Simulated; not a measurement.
The same path of BClH2 + BrH (6 atoms, charge 0, multiplicity 1) was run twice with different band settings. Lost on the way: B1–H2, Br5–H6. Made: B1–Br5, H2–H6.

Theory: RKS PBE0-D4/def2-TZVP.

Relaxed end points:

```xyz
6
Properties=species:S:1:pos:R:3
B 0.008 0.317 -0.124
H 0.108 0.712 0.994
H 0.941 0.004 -0.794
Cl -1.565 0.372 -0.875
Br 0.112 -2.448 1.051
H -0.602 -2.017 2.202
```

```xyz
6
Properties=species:S:1:pos:R:3
B -0.031 -0.658 -0.631
H -0.302 0.367 2.461
H 0.990 -0.067 -0.507
Cl -1.476 0.188 -1.062
Br -0.043 -2.535 -0.359
H -0.134 -0.356 2.552
```

Common settings: spring 5.0 eV/Å²; optimiser quadratic models (default); start path through a guess of the saddle point; force threshold 0.05 eV/Å; iteration limit 60; end points relaxed.

| run | movable images | climbing image |
| --- | --- | --- |
| 1 | 5 | yes |
| 2 | 4 | no |

**Question.** What does each run give, and how far can it be trusted?

**Answer.** Run 1: converged after 13 iterations, highest image 0.461 eV above the first end. A vibrational analysis at the climbing image gives one clearly imaginary mode, 663i cm⁻¹: a first-order saddle point.
Run 2: converged after 15 iterations, highest image 0.381 eV above the first end. No image climbed, so the highest image needn't sit at the top of the path.
The orbitals stay closed-shell, which can raise the energy where a bond breaks towards radicals; this wasn't checked here.

Wall time of the runs: PBE0-D4/def2-TZVP relaxation (2 runs, 6 atoms), 19 to 35 s each; PBE0-D4/def2-TZVP vibrational analysis, 40 s; PBE0-D4/def2-TZVP path search (2 runs, 6 atoms), 92 s to 1.7 min each. They ran on 4 threads of Arm Neoverse V2. This isn't a like-for-like benchmark. The hosts were shared, so the times are rough. The program was a development build.
